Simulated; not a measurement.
The numbers below are computed, except where a source is named.
Ionisation of No, [Rn] 5f14 7s2, to No+, [Rn] 5f14 7s1, under several functionals. Scalar-relativistic Kohn-Sham, spin-unpolarised, spherical densities, point nucleus; a radial shooting solver on a logarithmic mesh with Libxc functionals.

| functional | E(No) (hartree) | Exc (hartree) | IE (eV) | -e(HOMO) (eV) | <r> HOMO (bohr) | IE error (eV) |
|---|---|---|---|---|---|---|
| revPBE | -36593.2201 | -572.9870 | 6.770 | 4.050 | 3.782 | +0.144 |
| LDA (Slater exchange, Perdew-Wang correlation) | -36574.8736 | -554.8884 | 7.162 | 4.345 | 3.708 | +0.536 |
| exchange-only PBE | -36585.9297 | -565.6003 | 6.328 | 3.545 | 3.862 | -0.298 |
| AM05 | -36575.9836 | -556.0121 | 6.849 | 4.092 | 3.749 | +0.223 |
| HCTH/407 | -36610.1296 | -590.5717 | 6.828 | 4.097 | 3.831 | +0.202 |

NIST Atomic Spectra Database: 6.626 eV (measured). Closest: revPBE. The Delta-SCF values span 0.83 eV, the total energies 35.26 hartree. The highest occupied level is 7s. Spin polarisation and multiplet splitting are left out, so open shells lie too high by an amount that depends on their filling.

Beside tabulated values, note that spin-unpolarised runs miss the spin-polarisation part of the exchange energy of open shells, and scalar-relativistic runs lack spin-orbit coupling.

Run times: 10 timed runs behind this took 0.27 to 0.29 s of wall time each (median 0.29 s), on one thread (processor not recorded).
